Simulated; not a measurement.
The numbers below are computed, except where a source is named.
No10+, configuration [Rn] 5f5 7f1 (not the ground configuration).

Code: a radial shooting solver on a logarithmic mesh with Libxc functionals. Model: scalar-relativistic Kohn-Sham, PBE, spin-polarised, spherical densities, point nucleus; open shells are filled with parallel spins first (spin-orbit coupling, left out, can overturn this in heavy ions).

Energy parts (hartree):
| part | energy |
|---|---|
| total | -36559.1532 |
| kinetic | 45517.9049 |
| electron-nucleus | -94203.1465 |
| Hartree | 12689.3286 |
| exchange-correlation | -563.2402 |

Orbitals (lengths in bohr, moments of r in powers of bohr; r(90%) holds 90 % of the orbital's charge):
orbital,occ.,eigenvalue (hartree),r(90%)
1s up,1,-5537.524,0.0217
1s down,1,-5537.524,0.0217
2s up,1,-1085.087,0.0763
2s down,1,-1085.086,0.0763
2p up,3,-862.3227,0.0770
2p down,3,-862.3210,0.0770
3s up,1,-288.4051,0.185
3s down,1,-288.3632,0.185
3p up,3,-228.0786,0.199
3p down,3,-228.0334,0.199
3d up,5,-184.5812,0.188
3d down,5,-184.5452,0.188
4s up,1,-83.29306,0.385
4s down,1,-83.26710,0.385
4p up,3,-63.69524,0.426
4p down,3,-63.67392,0.426
4d up,5,-47.11421,0.450
4d down,5,-47.08972,0.450
4f up,7,-30.59653,0.450
4f down,7,-30.55679,0.449
5s up,1,-25.11406,0.761
5s down,1,-24.99081,0.759
5p up,3,-18.71911,0.866
5p down,3,-18.56642,0.865
5d up,5,-12.84115,0.993
5d down,5,-12.67378,0.994
5f up,5,-7.23711,1.24
5f down,0,-7.07373,1.25
6s up,1,-8.83211,1.49
6s down,1,-8.71088,1.50
6p up,3,-6.86019,1.73
6p down,3,-6.77344,1.75
7f up,1,-2.09484,4.60

The highest occupied level is 7f up at -57.003 eV. The configuration is held as typed, so some empty levels lie below it. Summed over all electrons, <r^2> = 41.37 bohr^2, which gives a Langevin (diamagnetic) susceptibility term of -32.8 x 10^-6 cm^3/mol.

Timing: the calculation behind this took 0.46 s of wall time on one thread (processor not recorded).
